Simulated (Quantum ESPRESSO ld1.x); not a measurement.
Results of a calculation; reference values are marked as such.
All-electron atom: Pa77+ in [Ne] 3s2 3p2.

Code: ld1.x of Quantum ESPRESSO 7.5. Model: scalar-relativistic Kohn-Sham, LDA (Slater exchange, VWN5 correlation), spin-polarised, spherical densities, point nucleus; open shells are filled with parallel spins first.

Energy parts (eV):
| part | energy |
|---|---|
| total | -524570.1 |
| kinetic | 645245.4 |
| electron-nucleus | -1203816.4 |
| Hartree | 39198.6 |
| exchange-correlation | -5197.8 |

Orbitals (lengths in bohr, moments of r in powers of bohr; <r^-3> diverges for s and p1/2):
| orbital | occ. | eigenvalue (eV) | <r^4> | <r^2> | <r> | <r^-3> |
|---|---|---|---|---|---|---|
| 1s up | 1 | -120267 | 2.066e-07 | 0.0002694 | 0.01386 | - |
| 1s down | 1 | -120256 | 2.066e-07 | 0.0002694 | 0.01386 | - |
| 2s up | 1 | -28017.5 | 0.00002710 | 0.003950 | 0.05766 | - |
| 2s down | 1 | -28007.9 | 0.00002705 | 0.003948 | 0.05765 | - |
| 2p up | 3 | -24552.1 | 0.00002392 | 0.003484 | 0.05339 | 46510 |
| 2p down | 3 | -24540.4 | 0.00002388 | 0.003482 | 0.05338 | 46500 |
| 3s up | 1 | -11324.4 | 0.0007404 | 0.02244 | 0.1401 | - |
| 3s down | 1 | -11291.8 | 0.0007420 | 0.02246 | 0.1402 | - |
| 3p up | 2 | -10324.3 | 0.0008034 | 0.02302 | 0.1410 | 13470 |
| 3p down | 0 | -10291.9 | 0.0008057 | 0.02304 | 0.1411 | 13460 |

The highest occupied level is 3p up at -10324.3 eV. Spin moment in Bohr magnetons: 2. For comparison, the ionisation energy in NIST's Atomic Spectra Database is 11100 eV (theoretical). In exact Kohn-Sham theory the highest level is minus the ionisation energy, but local and semilocal functionals leave it too shallow, through self-interaction and a potential that decays too fast; potentials with the right tail come closer. Summed over all electrons, <r^2> = 0.1203 bohr^2, which gives a Langevin (diamagnetic) susceptibility term of -0.0953 x 10^-6 cm^3/mol.

Beside tabulated values, note that scalar-relativistic runs lack spin-orbit coupling.

Timing: the run behind this took 0.68 s (wall time) on one thread (processor not recorded).
